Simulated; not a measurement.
Species: Dy II. Configuration: [Kr] 4d10 4f10 5s1.5 5p6 6s1 6p0.5 (fractional occupations, a model configuration).

Method: Dirac Kohn-Sham, LDA (Slater exchange, Perdew-Wang correlation), spin-unpolarised, spherical densities, point nucleus; open shells fill j = l - 1/2 first; computed with a radial shooting solver on a logarithmic mesh with Libxc functionals.

Energy parts (eV):
total: -330868.55
kinetic: 362910.01
electron-nucleus: -815506.42
Hartree: 128698.01
exchange-correlation: -6970.14

Orbitals (lengths in bohr, moments of r in powers of bohr; <r^-3> diverges for s and p1/2; r(max) is where P^2 peaks; r(90%) holds 90 % of the orbital's charge):
orbital  occ.  eigenvalue (eV)   r(max)  r(90%)  <r^-3>      <r^2>  small-component weight
1s1/2       2        -53563.57  0.01338  0.0383       -  0.0006101                6.07e-02
2s1/2       2        -8924.120  0.07626   0.139       -   0.009471                1.35e-02
2p1/2       2        -8490.583  0.05741   0.123       -   0.006851                1.35e-02
2p3/2       4        -7691.229  0.06344   0.132   11000   0.008077                1.25e-02
3s1/2       2        -1993.247   0.2159   0.344       -    0.06289                4.30e-03
3p1/2       2        -1803.806   0.2032   0.337       -    0.05835                4.25e-03
3p3/2       4        -1637.866   0.2158   0.355    2363    0.06532                3.95e-03
3d3/2       4        -1311.259   0.1707   0.327   400.2    0.05175                3.84e-03
3d5/2       6        -1274.987   0.1743   0.333   352.8    0.05369                3.75e-03
4s1/2       2        -401.6263   0.4946   0.763       -     0.3178                1.38e-03
4p1/2       2        -326.9488   0.4976   0.788       -     0.3331                1.30e-03
4p3/2       4        -289.7132   0.5249   0.833   530.4     0.3721                1.19e-03
4d3/2       4        -166.5706   0.5299   0.910   76.42     0.4242                1.02e-03
4d5/2       6        -159.8333   0.5387   0.926   66.27     0.4397                9.86e-04
5s1/2     1.5         -58.8905    1.155    1.87       -      1.884                2.86e-04
5p1/2       2         -38.5195    1.260    2.14       -      2.403                2.26e-04
5p3/2       4         -33.6296    1.343    2.29   68.43      2.755                1.98e-04
4f5/2       6         -13.7029   0.5359    1.48   9.319     0.9706                5.76e-04
4f7/2       4         -12.8138   0.5414    1.51   8.916      1.016                5.62e-04
6s1/2       1         -10.2289    3.109    5.12       -      14.03                4.03e-05
5d3/2       0          -9.1694    1.891    3.97   3.859      7.476                7.62e-05
5d5/2       0          -8.8409    1.942    4.07   3.251      7.888                7.20e-05
6p1/2     0.5          -6.7021    3.808    6.31       -      21.16                2.69e-05
6p3/2       0          -6.2265    4.044    6.64   6.834      23.53                2.46e-05
7s1/2       0          -3.1706    7.337    11.1       -      67.98                1.18e-05

The highest occupied level is 6p1/2 at -6.702 eV. The configuration is held as typed, so some empty levels lie below it. Summed over all electrons, <r^2> = 61.37 bohr^2, which gives a Langevin (diamagnetic) susceptibility term of -48.6 x 10^-6 cm^3/mol. The density falls to 0.001 e/bohr^3 at r = 4.75 bohr.

Run time: the run behind this needed 0.24 s of wall time on one thread (processor not recorded).
